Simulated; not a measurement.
The numbers below are computed, except where a source is named.
How relativity changes the ionisation of neutral californium ([Rn] 5f10 7s2) to Cf+ ([Rn] 5f10 7s1). Spin-unpolarised spherical Kohn-Sham, PBEsol, point nucleus unless stated (finite: rms radius 5.8435 fm), a radial shooting solver on a logarithmic mesh with Libxc functionals. A level marked "c x" has the speed of light scaled by that factor and shares open shells by 2j + 1; other Dirac levels either fill j = l - 1/2 first or share by 2j + 1.

| level | E(Cf) (hartree) | E(Cf+) (hartree) | IE (eV) | HOMO | <r> HOMO (bohr) |
|---|---|---|---|---|---|
| non-rel. | -29816.4340 | -29816.2320 | 5.498 | 7s | 4.668 |
| scalar-rel. | -32938.0134 | -32937.7703 | 6.616 | 7s | 3.916 |
| scalar-rel., finite nucleus | -32905.2609 | -32905.0183 | 6.602 | 7s | 3.923 |
| Dirac, 2j+1 shares | -33101.3277 | -33101.0836 | 6.640 | 5f7/2 | 1.236 |
| Dirac, low j first | -33101.4290 | -33101.1854 | 6.630 | 5f7/2 | 1.242 |
| Dirac, 2j+1 shares, finite nucleus | -33067.7512 | -33067.5077 | 6.627 | 5f7/2 | 1.236 |
| Dirac, c x 1.25 | -31668.0731 | -31667.8506 | 6.055 | 7s1/2 | 4.245 |
| Dirac, c x 1.5 | -31029.3807 | -31029.1660 | 5.842 | 7s1/2 | 4.393 |
| Dirac, c x 2 | -30463.7335 | -30463.5251 | 5.673 | 7s1/2 | 4.522 |

NIST Atomic Spectra Database: 6.282 eV (measured). The relativistic part of the total energy of Cf is -3251 hartree (Dirac, 2j+1 shares, finite nucleus), 11 % of the non-relativistic value. Spin polarisation and multiplet splitting of open shells are left out at every level.

Beside tabulated values, note that relativity, absent from the non-relativistic runs, is large for the heavy elements, and spin-unpolarised runs miss the spin-polarisation part of the exchange energy of open shells, and scalar-relativistic runs lack spin-orbit coupling.

Cost: 18 timed runs behind this took 0.13 to 0.24 s of wall time each (median 0.22 s), on one thread (processor not recorded).
